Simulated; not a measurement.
`[CH3][Zn][SiH2]N` + HBr → `[CH3][Zn][Br]` + `N[SiH3]`  (cleavage of the Zn–Si bond)

Program: an electronic-structure code. Geometries: PBE0-D4/def2-TZVP. ΔE: electronic, gas phase. CCSD(T)/CBS adds triple-zeta CCSD(T) − MP2 to the extrapolated MP2 energy (def2 sets, frozen cores). This one scheme is used for every species. DFT in def2-TZVPP. B3LYP here is the variant with VWN-RPA as its local correlation; programs differ in this. HSE06 is defined as in plane-wave codes. For Br outer-core shells are correlated without core-valence functions, which leaves a few kJ/mol of doubt a bond. Scalar relativity is left out up to krypton. One conformer a species, not always the lowest.

```tsv
level	ΔE (kJ/mol)
PBE-D4	-132.8
BLYP-D4	-139.3
HSE06-D4	-145.2
B3LYP	-151.9
```

Question: What does CCSD(T)/CBS give? (Best estimate.)

Answer: The calculation gave: -156.4 kJ/mol. The listed levels differ from it by 23.6, 17.1, 11.2, 4.5 kJ/mol.

Largest T1 diagnostic among the species: 0.013.

In def2-TZVPP, CCSD(T) changes the Hartree–Fock value by +38.9 kJ/mol (the triples alone add +4.3 kJ/mol) and MP2 by +32.9 kJ/mol. From PBE to PBE0 (25 % exact exchange), in def2-TZVPP and without D4, ΔE moves by −11.8 kJ/mol. The D4 term adds +3.0 kJ/mol with B3LYP and +1.8 kJ/mol with PBE0; it sums over pairs of atoms, weighted by their polarisabilities, and B3LYP, whose exchange is more repulsive, gets the larger term.

CCSD(T)/CBS has its own doubt, a few kJ/mol and more with outer-core shells, so smaller differences from it don't rank the levels.

Wall-clock times of runs on species here (2 to 11 atoms): BLYP-D4/def2-TZVPP single point (4 runs), 0.44 to 2 s each; PBE0-D4/def2-TZVPP single point (4 runs), 0.5 to 3.4 s each; CCSD(T)/def2-TZVPP single point (2 runs), 0.89 to 3.6 s each; PBE0-D4/def2-TZVP vibrational analysis (4 runs), 3.5 s to 2.3 min each. They ran on 2 to 4 threads of various AMD EPYC and Arm Neoverse processors. The hosts were shared, so the times are rough. The program was a development build.
